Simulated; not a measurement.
Ru(C6H6)Cl2(py) (C₁₁H₁₁Cl₂NRu). Charge 0, multiplicity 1. Geometry PBE-D4/def2-SVP.

```xyz
26

Ru   -1.063   -0.518    0.258
C    -1.029    1.627    0.486
C    -1.858    1.327   -0.648
C    -2.897    0.360   -0.491
C    -3.172   -0.239    0.783
C    -2.341    0.099    1.897
C    -1.290    1.063    1.777
H    -0.142    2.267    0.349
H    -1.624    1.739   -1.640
H    -3.431   -0.003   -1.382
H    -3.918   -1.041    0.870
H    -2.448   -0.465    2.836
H    -0.625    1.272    2.627
Cl   -1.249   -2.076   -1.537
Cl   -0.375   -2.315    1.665
N     0.965   -0.430   -0.297
C     1.935   -0.468    0.645
C     3.287   -0.318    0.318
C     3.649   -0.133   -1.024
C     2.638   -0.117   -1.995
C     1.307   -0.274   -1.597
H     1.589   -0.667    1.671
H     4.042   -0.358    1.116
H     4.705   -0.013   -1.309
H     2.870    0.006   -3.063
H     0.473   -0.323   -2.313
```

In the def2 sets Ru takes a core potential; there is no spin–orbit coupling. LC-ωPBE has ω = 0.4 bohr⁻¹. B3LYP takes the VWN-RPA correlation. Single mean-field runs in def2-TZVP are fitted with def2-universal-jkfit. The restricted singlet is unstable towards broken spin symmetry in Hartree–Fock (as tested in another run); at PBE-D4/def2-SVP, B3LYP-D4/def2-TZVP, PBE0-D4/def2-SVP, PBE0-D4/def2-TZVP and others this wasn't settled.

(1) Estimate the orbital energies around the gap (eV) with PBE-D4/def2-SVP, B3LYP-D4/def2-TZVP, PBE0-D4/def2-SVP, PBE0-D4/def2-TZVP, LC-ωPBE/def2-TZVP.

Answers

(1) 
| orbital | PBE-D4/def2-SVP | B3LYP-D4/def2-TZVP | PBE0-D4/def2-SVP | PBE0-D4/def2-TZVP | LC-ωPBE/def2-TZVP |
| --- | --- | --- | --- | --- | --- |
| HOMO−13 | -8.81 | -9.93 | -10.19 | -10.19 | -12.95 |
| HOMO−12 | -8.67 | -9.66 | -9.97 | -9.96 | -12.73 |
| HOMO−11 | -8.29 | -9.38 | -9.66 | -9.67 | -12.47 |
| HOMO−10 | -8.06 | -9.10 | -9.35 | -9.38 | -12.21 |
| HOMO−9 | -7.49 | -8.50 | -8.67 | -8.79 | -11.46 |
| HOMO−8 | -7.25 | -8.23 | -8.40 | -8.52 | -11.20 |
| HOMO−7 | -7.16 | -7.98 | -8.19 | -8.24 | -11.00 |
| HOMO−6 | -6.78 | -7.95 | -8.10 | -8.20 | -10.77 |
| HOMO−5 | -6.33 | -7.50 | -7.69 | -7.78 | -10.51 |
| HOMO−4 | -6.26 | -7.35 | -7.50 | -7.63 | -10.33 |
| HOMO−3 | -5.24 | -6.40 | -6.44 | -6.66 | -9.31 |
| HOMO−2 | -5.03 | -6.17 | -6.28 | -6.42 | -9.06 |
| HOMO−1 | -4.97 | -6.02 | -6.11 | -6.26 | -8.82 |
| HOMO | -4.70 | -5.82 | -5.91 | -6.05 | -8.60 |
| LUMO | -2.43 | -1.85 | -1.57 | -1.66 | 0.42 |
| LUMO+1 | -2.10 | -1.41 | -1.07 | -1.19 | 1.07 |
| LUMO+2 | -2.01 | -1.30 | -0.97 | -1.08 | 1.09 |
| LUMO+3 | -1.87 | -1.24 | -0.94 | -1.04 | 1.17 |
| LUMO+4 | -1.30 | -0.73 | -0.44 | -0.53 | 1.61 |
| LUMO+5 | -1.23 | -0.65 | -0.34 | -0.45 | 1.74 |

Wall time of the runs with 26 atoms in the input: PBE-D4/def2-SVP single point, 3.5 s; LC-wPBE/def2-TZVP single point, 5.5 s; PBE0-D4/def2-TZVP single point, 6 s; PBE0-D4/def2-SVP single point, 6.5 s; B3LYP-D4/def2-TZVP single point, 7 s. They ran on one NVIDIA H100 GPU, with 2 threads of AMD EPYC 7R13. Launch command: `dft run in.yaml --threads 2 --pin off --events-out ev --progress --plain --max-ram 32768MiB --backend cuda --devices 0, --max-vram 18GiB`. The times give a sense of scale, and aren't a controlled comparison. The hosts and some GPUs were shared with other jobs. The program was a development build.
